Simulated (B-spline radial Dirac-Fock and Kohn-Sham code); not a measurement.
## Energy-loss ionisation edge N7 (4f7/2) of Cm

System: the free curium atom in the configuration [Rn] 5f7 6d1 7s2. Model: the first Born approximation with generalised oscillator strengths from a Dirac-Hartree-Slater potential (longitudinal and transverse terms; continuum final states only, so no white lines or fine structure). Program: a radial finite-basis atomic code. The edge is taken at 470.0 eV (tabulated value).

Partial cross sections σ(β, Δ) in barn, integrated over a window Δ above the edge and up to the collection semi-angle β, for parallel illumination:

```tsv
E₀ (kV)	β (mrad)	Δ = 25 eV	Δ = 50 eV	Δ = 100 eV	Δ = 200 eV	Δ = 300 eV
60	5	38.9	109	772	3060	4640
60	20	?	?	?	?	?
60	50	296	796	4550	19000	31000
60	100	397	1050	5240	21100	34600
80	5	43.4	122	881	3560	5460
80	10	86.4	245	1770	7440	11700
100	5	46.1	131	952	3900	6030
100	20	139	386	2620	11200	18200
100	50	241	646	3560	14800	24300
120	100	257	682	3470	14000	23100
300	5	53.6	154	1150	4980	7990
300	10	80.0	226	1600	6940	11300
300	20	117	321	1980	8480	14000
300	100	161	429	2270	9320	15400
```

Question: Give the row for 60 kV and 20 mrad.

Answer: 155 b for 25 eV, 434 b for 50 eV, 2990 b for 100 eV, 12700 b for 200 eV, 20300 b for 300 eV.

Values without a named source are computed, but for edge energies of neutral atoms, which are taken from tables.
